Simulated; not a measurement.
Values are calculated unless marked as measured or tabulated.
All-electron atom: At+ in [Xe] 4f14 5d9 6s2 6p4 6d1 (not the ground configuration). Code: a radial shooting solver on a logarithmic mesh with Libxc functionals. Model: Dirac Kohn-Sham, BLYP, spin-unpolarised, spherical densities, finite nucleus; open shells fill j = l - 1/2 first; Fermi nuclear charge, rms radius 5.5391 fm.

Radial electron density D(r) = 4 pi r^2 rho(r):

| r (bohr) | D(r) (e/bohr) |
|---|---|
| 0.003468 | 70.56 |
| 0.004814 | 93.98 |
| 0.006629 | 114.6 |
| 0.009129 | 126.1 |
| 0.01257 | 123.9 |
| 0.01745 | 113.8 |
| 0.02403 | 115.4 |
| 0.0331 | 139.6 |
| 0.04558 | 161.0 |
| 0.06327 | 144.7 |
| 0.08714 | 128.8 |
| 0.12 | 150.8 |
| 0.1653 | 132.3 |
| 0.2294 | 89.53 |
| 0.3159 | 104.5 |
| 0.4351 | 79.68 |
| 0.5991 | 38.23 |
| 0.8317 | 27.41 |
| 1.145 | 15.74 |
| 1.577 | 7.399 |
| 2.172 | 3.958 |
| 3.015 | 1.529 |
| 4.153 | 0.4390 |
| 5.719 | 0.1218 |
| 7.875 | 0.02303 |
| 10.93 | 0.001545 |

D(r) has 4 maxima, at r = 0.0101, 0.0471, 0.131, 0.331 bohr, and minima at 0.0202, 0.0837, 0.237 bohr, inside which lie 2.04, 11.02, 30.14 electrons.

The calculation behind this took 0.26 s of wall time on one thread (processor not recorded).
